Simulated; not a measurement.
Values are calculated unless marked as measured or tabulated.
Species: Ac9+. Configuration: [Hg].

Level of theory: Dirac Kohn-Sham, PBE, spin-unpolarised, spherical densities, point nucleus (a radial shooting solver on a logarithmic mesh with Libxc functionals).

Energy parts (eV):
total: -701176.20
kinetic: 845836.50
electron-nucleus: -1789092.96
Hartree: 254240.24
exchange-correlation: -12159.98

Orbitals (lengths in bohr, moments of r in powers of bohr; <r^-3> diverges for s and p1/2; r(90%) holds 90 % of the orbital's charge):
orbital  occ.  eigenvalue (eV)  <r^-3>  r(90%)  small-component weight
1s1/2       2        -107006.7       -  0.0264                1.18e-01
2s1/2       2        -19825.27       -  0.0938                2.77e-02
2p1/2       2        -19095.89       -  0.0815                2.78e-02
2p3/2       4        -15844.26   31330  0.0945                2.38e-02
3s1/2       2        -5027.584       -   0.228                9.44e-03
3p1/2       2        -4697.434       -   0.220                9.39e-03
3p3/2       4        -3954.864    7661   0.244                8.22e-03
3d3/2       4        -3427.597    1358   0.219                8.11e-03
3d5/2       6        -3274.485    1065   0.226                7.81e-03
4s1/2       2        -1333.635       -   0.483                3.38e-03
4p1/2       2        -1186.624       -   0.488                3.27e-03
4p3/2       4        -996.3019    1982   0.538                2.82e-03
4d3/2       4        -760.8315   326.6   0.550                2.62e-03
4d5/2       6        -725.5499   249.5   0.565                2.50e-03
4f5/2       6        -417.0207   59.95   0.585                2.16e-03
4f7/2       8        -408.1237   56.34   0.594                2.12e-03
5s1/2       2        -372.5863       -    1.01                1.04e-03
5p1/2       2        -317.1389       -    1.06                9.54e-04
5p3/2       4        -273.9724   448.6    1.17                8.08e-04
5d3/2       4        -192.6110   60.60    1.34                6.35e-04
5d5/2       6        -186.1603   45.94    1.38                6.05e-04
6s1/2       2        -140.4512       -    2.04                3.09e-04
6p1/2       0        -122.1493       -    2.21                2.71e-04
6p3/2       0        -111.8843   109.3    2.39                2.39e-04
7s1/2       0         -74.5321       -    3.54                1.37e-04

The highest occupied level is 6s1/2 at -140.45 eV. Summed over all electrons, <r^2> = 25.82 bohr^2, which gives a Langevin (diamagnetic) susceptibility term of -20.5 x 10^-6 cm^3/mol.

Time and hardware: the run behind this took 0.19 s (wall time) on one thread (processor not recorded).
